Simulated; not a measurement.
## Cl⁻ ··· C3H3N

The pair of Cl⁻ (SMILES [Cl-], atom 1) and C3H3N (SMILES C=CC#N, atoms 2–8), both closed shells, in one local arrangement (a lower one may exist), relaxed at PBE0-D4/def2-TZVPD:

Cl1  (-1.845, -1.129, -2.321)
C2  (0.857, -0.314, -0.385)
C3  (-0.205, 0.168, 0.254)
C4  (-0.108, 0.865, 1.489)
N5  (-0.050, 1.434, 2.492)
H6  (1.865, -0.203, 0.001)
H7  (0.672, -0.832, -1.323)
H8  (-1.185, 0.011, -0.207)
(Å)

Program: an electronic-structure code. Basis: def2-TZVPPD, with def2-QZVPPD for the basis limit. Cores are frozen in the correlated methods. B3LYP uses VWN-RPA correlation. Extrapolation: Hartree–Fock as exp(−7.88 √X), correlation as X^−2.97. Interaction energies count from these two fragments, frozen as in the pair, with the counterpoise correction; negative means bound.

Q: What is the interaction energy by CCSD(T) at an estimated basis limit (MP2 extrapolated from triple and quadruple zeta, plus CCSD(T) − MP2 in triple zeta)? (An estimate is asked for; the value comes from the calculation.)

A: Computed: -70.1 kJ/mol. Hartree–Fock alone gives -56.4 kJ/mol at the basis limit. It counts from the two fragments frozen as in the pair.

The same quantity by other methods in triple zeta, and each one's difference from that estimate:
```
   method  E_int (kJ/mol)  difference
   PBE-D4           -74.4        -4.3
revPBE-D4           -73.3        -3.2
  BLYP-D4           -70.9        -0.9
r2SCAN-D4           -73.3        -3.3
   B97M-V           -71.2        -1.1
  PBE0-D4           -73.8        -3.7
 B3LYP-D4           -71.6        -1.5
 HSE06-D4           -73.7        -3.6
  wB97X-V           -70.2        -0.1
  wB97M-V           -70.5        -0.4
   B2PLYP           -64.8         5.3
       HF           -56.0        14.1
      MP2           -67.1         2.9
     CCSD           -63.9         6.2
  CCSD(T)           -66.1         4.0
```
Differences are method less estimate.

Q: Which atoms make the shortest contact between the fragments?

A: Cl1 and H8, 2.49 Å apart.

Energy to bend the free fragments (PBE0-D4 minima) into their shapes in the pair, CCSD(T)/def2-TZVPPD: C3H3N 2.4 kJ/mol. This must be added to the interaction energy to get the binding energy from relaxed fragments.

Basis-set superposition shift (counterpoise-corrected less uncorrected): CCSD(T) 4.2; MP2 4.0; HF 0.3; PBE0-D4 0.4; wB97M-V 0.4 kJ/mol.

No T1 diagnostic of these runs exceeds 0.014. The restricted Hartree–Fock reference is unstable towards an unrestricted one at one or more of these structures.

For scale, one of the runs: CCSD(T)/def2-TZVPPD, 250 basis functions, launched by `dft run in.yaml --threads 4 --pin off --events-out ev --progress --plain --max-ram 9574MiB`. The run took 33 s on 4 CPU threads of an Intel Xeon 6975P-C (shared host), with 5.8 GiB of host memory at its peak.
